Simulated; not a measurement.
Reactions of `C=N[SiH2]O[SiH3]`.

Isolated molecules relaxed with PBE0-D4/def2-TZVP; ΔE leaves out vibrations. CBS: MP2 limit from def2 TZ/QZ plus the TZ coupled-cluster correction, frozen cores. This one scheme is used for every species. DFT in def2-TZVPP. B3LYP here is the variant with VWN-RPA as its local correlation; programs differ in this. Elements past krypton have def2 core potentials. For Br, Hf, Te outer-core shells are correlated without core-valence functions, which leaves a few kJ/mol of doubt a bond. Scalar relativity is left out up to krypton. One conformer a species, not always the lowest.

```csv
reaction,ωB97X-V (kJ/mol),B3LYP-D4 (kJ/mol)
`C=N[SiH2]O[SiH3]` + `[NH2][AlH2]` → `[AlH2][NH][SiH2]O[SiH3]` + `C=N`,-20,-18
`C=N[SiH2]O[SiH3]` + `[SiH3]CS` → `[SiH3]O[SiH2]S` + `C=NC[SiH3]`,-12,-12
`C=N[SiH2]O[SiH3]` + `[SiH3][BH][AlH][SiH3]` → `C=N[SiH2][AlH][SiH3]` + `[SiH3]BO[SiH3]`,-29,-31
`C=N[SiH2]O[SiH3]` + `C[CH2][AlH2]` → `[AlH2][SiH2]O[SiH3]` + `C=NCC`,90,93
`C=N[SiH2]O[SiH3]` + `[AlH2][NH][SiH3]` → `[SiH3]N[SiH2]O[SiH3]` + `C=[N][AlH2]`,1,-3
`C=N[SiH2]O[SiH3]` + NH₃ → `C=N[SiH2]N` + silanol,65,70
`C=N[SiH2]O[SiH3]` + `[AlH2][Br]` → `[SiH3]O[SiH2]Br` + `C=[N][AlH2]`,35,30
`C=N[SiH2]O[SiH3]` + `[Cl][Hf]([Cl])([Cl])[Br]` → `C=N[SiH2]Br` + `[SiH3][O][Hf]([Cl])([Cl])[Cl]`,12,18
`C=N[SiH2]O[SiH3]` + `NC(F)(F)N[SiH3]` → `C=N[SiH2]N[SiH3]` + `NC(F)(F)O[SiH3]`,64,67
`C=N[SiH2]O[SiH3]` + `OB(O)[TeH]` → `C=N[SiH2][TeH]` + `OB(O)O[SiH3]`,-45,-46
```

(1) Give the CCSD(T)/CBS values in the same order. (Best estimate.)

Largest T1 diagnostic: 0.015, for `C=[N][AlH2]`.

Answers

(1) The calculation gave: -23, -11, -25, 94, 2, 67, 35, 18, 66, -44 kJ/mol.

Wall times of runs on species here (4 to 14 atoms): PBE0-D4/def2-TZVPP single point (30 runs), 0.46 to 9.6 s each on 2 to 4 threads, plus one NVIDIA H100 GPU for 2 of the runs; PBE0-D4/def2-TZVP vibrational analysis (23 runs), 7.5 s to 3.5 min each on 2 to 4 threads, plus one NVIDIA H100 GPU for 2 of the runs. They ran on various AMD EPYC, Arm Neoverse and Intel Xeon processors (where recorded). Some hosts and some GPUs were shared, and the program was a development build.
